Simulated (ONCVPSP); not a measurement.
# Tb (Z = 65): ONCV pseudisation with PBE, scalar-relativistic reference atom.

| Item | Value |
| --- | --- |
| Element | terbium (Tb) |
| Generator | ONCVPSP 4.0.1 |
| Type | optimised norm-conserving Vanderbilt (ONCV) |
| Functional | PBE |
| Relativity | scalar-relativistic |
| Frozen core | [Kr] 4d10 |
| Valence charge | 19 |
| Reference configuration | 4f9 5s2 5p6 6s2 |
| Partial waves | 5s+6s: rc 2.30 bohr, ncon 5, nbas 8, qcut 5.5 1/bohr, 2 projectors; 5p: rc 2.55 bohr, ncon 4, nbas 7, qcut 4.2 1/bohr, 1 projector; d scattering state at 0.08 Ha: rc 2.20 bohr, ncon 4, nbas 8, qcut 5 1/bohr, 2 projectors, debl 3.7 Ha; 4f: rc 1.05 bohr, ncon 3, nbas 8, qcut 16.2 1/bohr, 3 projectors, debl 2.4 Ha |
| Local potential | polynomial inside 0.75 bohr (lpopt 3, dvloc0 0 Ha) |
| Core correction | none |

All-electron outer shells of the reference configuration (PBE, scalar-relativistic, ld1.x):

```
shell  level (eV)  outermost node (bohr)  outermost maximum (bohr)
   5s      -47.48                   0.64                      1.18
   5p      -24.83                   0.69                      1.35
   6s       -3.70                   1.60                      3.54
   4f       -3.03                      –                      0.56
```

Task: Does this generation succeed?

Result: No. ONCVPSP 4.0.1 stopped with "sratom123: lschfb convergence ERROR n,l,iter= 4 3 4": the all-electron bound-state solver failed for one shell.

Cost: the ONCVPSP run behind this lasted 0.07 s of wall time on one thread (processor not recorded).
